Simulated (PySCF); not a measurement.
Choosing a molecule for a target property.

All species are isolated and taken at one optimised geometry, non-relativistic unless stated. Electronic properties by PySCF.

Dipoles, sizes and rotational constants follow the conformer. The torsions of the flexible species, by atom-mapped SMILES:
- `[CH3:1][CH:2]([CH3:3])[c:4]1[cH:5][s:6][c:7]([C:8](=[O:9])[Cl:10])[cH:11]1`: C1–C2–C4–C5 119°, S6–C7–C8–O9 0°
- `[N:1]#[C:2][CH2:3][SiH2:4][CH2:5][SiH2:6][C:7]([Cl:8])([Cl:9])[Cl:10]`: C2–C3–Si4–C5 -56°, C3–Si4–C5–Si6 171°, Si4–C5–Si6–C7 176°, C5–Si6–C7–Cl8 -59°
- `[CH3:1][CH2:2][CH2:3][n:4]1[n:5][n:6][cH:7][c:8]1[O:9][CH3:10]`: C1–C2–C3–N4 -67°, C2–C3–N4–N5 98°, C7–C8–O9–C10 3°
- `[S:1]=[P:2]1([CH:3]2[CH2:4][CH2:5]2)[CH:6]=[CH:7][CH2:8][CH:9]=[CH:10]1`: S1–P2–C3–C4 -40°
- `[CH3:1][P:2]([c:3]1[cH:4][cH:5][cH:6][s:7]1)[CH:8]1[CH2:9][CH2:10]1`: C1–P2–C3–C4 -145°, C1–P2–C8–C9 -91°

Question: Wanted: smallest rotational constant below 0.6 GHz (GFN2-xTB) and HOMO–LUMO gap above 7.4 eV (PBE0/pcSseg-1), at GFN2-xTB geometries. Which candidate meets both?
A. `C[C@H]1C=C[P@@](C)(=O)C=C1`
B. `S=P1(C2CC2)C=CCC=C1`
C. `[SiH2](CC#N)C[SiH2]C(Cl)(Cl)Cl`
D. `c1c(csc1C(Cl)=O)C(C)C`
E. `CCCn1nncc1OC`

Answer: C. Computed values:
```csv
species,smallest rotational constant,HOMO–LUMO gap
[SiH2](CC#N)C[SiH2]C(Cl)(Cl)Cl,0.260 GHz,7.54 eV
c1c(csc1C(Cl)=O)C(C)C,0.409 GHz,5.20 eV
S=P1(C2CC2)C=CCC=C1,0.694 GHz,5.72 eV
CCCn1nncc1OC,0.801 GHz,7.22 eV
C[C@H]1C=C[P@@](C)(=O)C=C1,0.906 GHz,6.62 eV
```

Question: Wanted: HOMO energy above -6.5 eV (PBE0/pcSseg-1) and dipole moment below 5 D (PBE0/pcSseg-1), at GFN2-xTB geometries. Which candidate meets both?
A. `CP(C1=CC=CS1)C1CC1`
B. `CCCn1nncc1OC`
C. `ClC([SiH2]C[SiH2]CC#N)(Cl)Cl`
D. `C[C@H]1C=C[P@@](C)(=O)C=C1`

Answer: A. Computed values:
```
                     species  HOMO energy  dipole moment
ClC([SiH2]C[SiH2]CC#N)(Cl)Cl     -8.50 eV         4.63 D
  C[C@H]1C=C[P@@](C)(=O)C=C1     -7.47 eV         5.17 D
                CCCn1nncc1OC     -6.81 eV         4.94 D
          CP(C1=CC=CS1)C1CC1     -6.17 eV         1.45 D
```

Run times: 6 timed runs behind this (PBE0/pcSseg-1 NMR shielding; inputs of 18 to 21 atoms) took 44 s to 2.8 min of wall time each (median 52 s), on one thread of various Arm Neoverse and Intel Xeon processors (where recorded). Some hosts were shared with other jobs.
